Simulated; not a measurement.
`CC([SiH3])I` + `CC1N[SiH2]1` → `CC1[SiH2]N1[SiH3]` + `CCI`  (ligand exchange at the Si–C bond)

Calculated with an electronic-structure code (gas phase, PBE0-D4/def2-TZVP geometries, no zero-point term in ΔE). CCSD(T)/CBS is the MP2 limit (def2-TZVPP, def2-QZVPP) plus CCSD(T) − MP2 in def2-TZVPP, frozen cores. Functionals use def2-TZVPP. Elements past krypton have def2 core potentials. For I outer-core shells are correlated without core-valence functions, which leaves a few kJ/mol of doubt a bond.

`CC([SiH3])I`:

```xyz
11

C    -0.204    1.326    0.507
C    -0.307   -0.185    0.534
Si    0.651   -1.060   -0.831
I    -2.368   -0.812    0.342
H    -0.544    1.734   -0.447
H    -0.794    1.787    1.302
H     0.842    1.621    0.646
H    -0.019   -0.581    1.509
H     2.089   -0.683   -0.719
H     0.136   -0.615   -2.150
H     0.519   -2.531   -0.694
```

`CC1N[SiH2]1`:

Cartesian coordinates in Å:
```
C -0.470 -0.005 -1.446
C -0.075 0.478 -0.078
N -0.722 -0.234 1.066
Si 0.995 -0.398 1.129
H -0.442 -1.095 -1.500
H -1.490 0.312 -1.692
H 0.203 0.394 -2.209
H -0.057 1.567 0.012
H -1.265 0.337 1.698
H 1.790 0.404 2.090
H 1.533 -1.761 0.930
```

`CC1[SiH2]N1[SiH3]`:

Z-matrix (Å, degrees):
```
C
C 1 1.505
H 1 1.095 2 111.1
H 1 1.092 2 111.3 3 120.0
H 1 1.093 2 110.5 3 -119.7
Si 2 1.836 1 125.0 3 -142.5
N 2 1.496 1 116.2 3 -71.5
H 2 1.093 1 113.5 3 62.9
H 6 1.482 2 121.4 1 -153.2
H 6 1.481 2 121.7 1 1.7
Si 7 1.709 2 129.5 1 89.5
H 11 1.493 7 112.1 2 51.6
H 11 1.486 7 108.1 2 171.9
H 11 1.489 7 111.0 2 -68.0
```

`CCI`:

Cartesian coordinates in Å:
```
C -0.234 0.769 0.182
C 0.109 -0.693 0.060
I 1.053 -1.148 -1.816
H -0.712 0.951 1.150
H -0.926 1.083 -0.601
H 0.656 1.395 0.120
H -0.768 -1.335 0.091
H 0.821 -1.022 0.815
```

(1) Is it downhill or uphill in electronic energy at CCSD(T)/CBS, and by how much? (Best estimate.)

(2) What do these levels give: r2SCAN-D4, ωB97X-V, PBE, HF/def2-QZVPP, SCS-MP2/def2-QZVPP, CCSD/CBS(def2)? (Best estimate.)

Largest T1 diagnostic among the species: 0.012.

Results:

(1) Computed: Downhill: ΔE = -17.3 kcal/mol.

(2) Computed: r2SCAN-D4 -17.5, ωB97X-V -17.9, PBE -15.7, HF/def2-QZVPP -23.2, SCS-MP2/def2-QZVPP -18.7, CCSD/CBS(def2) -18.1 kcal/mol.

From PBE to PBE0 (25 % exact exchange), in def2-TZVPP and without D4, ΔE moves by −1.3 kcal/mol. In def2-TZVPP, CCSD(T) changes the Hartree–Fock value by +5.4 kcal/mol (the triples alone add +0.8 kcal/mol) and MP2 changes it by +5.0 kcal/mol.

Wall times of runs on species here (8 to 14 atoms): PBE0-D4/def2-TZVPP single point (4 runs), 1.5 to 4.8 s each; r2SCAN-D4/def2-TZVPP single point (4 runs), 2.5 to 7.5 s each; wB97X-V/def2-TZVPP single point (4 runs), 4.1 to 12 s each; PBE0-D4/def2-TZVP relaxation (4 runs), 8.5 to 48 s each; PBE0-D4/def2-TZVP vibrational analysis (2 runs), 51 s to 3.3 min each; CCSD(T)/def2-TZVPP single point (4 runs), 41 s to 11 min each. They ran on 2 to 4 threads of Arm Neoverse V1 or Arm Neoverse V2. The hosts were shared, and the program was a development build.
